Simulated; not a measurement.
`C[S][Zn][S]C` and `C[S][Mg][S]C` differ in one element.

PBE0-D4/def2-TZVP geometries, multiplicity 1. Each molecule was computed in one conformer, which needn't be the lowest.

Scalar relativity is left out up to krypton.

| property | `C[S][Zn][S]C` |
| --- | --- |
| size of the dipole moment (B3LYP/def2-TZVPP) / D | 1.85 |
| LUMO energy (B3LYP/def2-TZVPP) / eV | -1.03 |
| LUMO energy (PBE0/def2-TZVPP) / eV | -0.77 |
| HOMO–LUMO gap (B3LYP/def2-TZVPP) / eV | 5.52 |
| HOMO energy (B3LYP/def2-TZVPP) / eV | -6.55 |
| HOMO energy (ωB97M-V/def2-TZVPP) / eV | -8.97 |

Task: Give the same properties after the change, and the shifts. (An estimate is asked.)

Result: Computed: 
```
                                        property  `C[S][Mg][S]C`  shift
size of the dipole moment (B3LYP/def2-TZVPP) / D            1.56  -0.29
             LUMO energy (B3LYP/def2-TZVPP) / eV           -1.47  -0.44
              LUMO energy (PBE0/def2-TZVPP) / eV           -1.23  -0.46
           HOMO–LUMO gap (B3LYP/def2-TZVPP) / eV            4.87  -0.65
             HOMO energy (B3LYP/def2-TZVPP) / eV           -6.34   0.21
           HOMO energy (ωB97M-V/def2-TZVPP) / eV           -8.76   0.21
```

With PBE0 the HOMO rises by 0.20 eV and the LUMO falls by 0.46 eV, so the gap narrows by about 0.66 eV. PBE moves the HOMO by 0.21 eV and ωB97M-V by 0.21 eV. Dipoles are sizes alone; their direction can turn.

B3LYP here is the variant with VWN-RPA as its local correlation; programs differ in this.

Positive LUMOs are unbound, so they and the gaps depend on the basis.

Wall times of runs on species here (11 atoms): PBE0-D4/def2-TZVPP single point (2 runs), 2.8 to 8.5 s each on 2 to 4 threads, plus one NVIDIA H100 GPU for one of the runs; PBE0-D4/def2-TZVP vibrational analysis (2 runs), 90 to 94 s each on 2 to 4 threads, plus one NVIDIA H100 GPU for one of the runs. They ran on AMD EPYC 7R13 or Intel Xeon 6975P-C. The hosts and some GPUs were shared with other jobs. The program was a development build.
